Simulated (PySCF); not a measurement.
C₂H₆GeN₂, SMILES [NH2][Ge@H]1[CH]=N[CH2]1. Atoms are numbered in the order given.

```xyz
11

N      1.9105     0.0061     0.8002
Ge     0.4108    -0.2099    -0.2374
C     -1.3068    -0.7120     0.6129
N     -1.9860     0.3005     0.2025
C     -1.0375     1.1719    -0.5259
H      2.7847     0.1559     0.2974
H      1.8416     0.6712     1.5693
H      0.8930    -1.0221    -1.4612
H     -1.7737    -1.5132     1.2056
H     -0.9152     2.1350    -0.0033
H     -1.3828     1.3836    -1.5515
```

Geometry: TPSSh-D3(BJ)/def2-SVP. The structure was generated by enumeration; whether it is a known compound was not checked. One conformer was computed; it need not be the lowest.

These are PBE/def2-TZVP (PySCF) values and carry that method's errors.

ESP charges are fitted to the potential on shells at 1.4 to 2.0 van der Waals radii. Atomic charges (e):

```tsv
atom	ESP fit	meta-Löwdin	Mulliken	IAO	Löwdin
N1	-0.91	-0.67	?	-0.78	-0.35
Ge2	0.29	0.60	0.37	0.74	0.42
C3	0.27	-0.18	-0.21	-0.22	-0.35
N4	-0.43	-0.20	-0.09	-0.23	0.09
C5	-0.17	-0.33	-0.27	-0.41	-0.42
H6	0.37	0.23	?	0.26	0.15
H7	0.37	0.23	?	0.26	0.15
H8	-0.04	-0.06	?	-0.08	-0.05
H9	0.02	0.12	?	0.15	0.11
H10	0.13	0.13	0.11	0.15	0.12
H11	0.11	0.13	0.12	0.16	0.12
```

Q: Some entries are withheld; supply them. (The exact figures need the calculation; the answer reports its results.)

A: 
- N1, Mulliken: -0.60
- H6, Mulliken: 0.23
- H7, Mulliken: 0.23
- H8, Mulliken: -0.01
- H9, Mulliken: 0.12
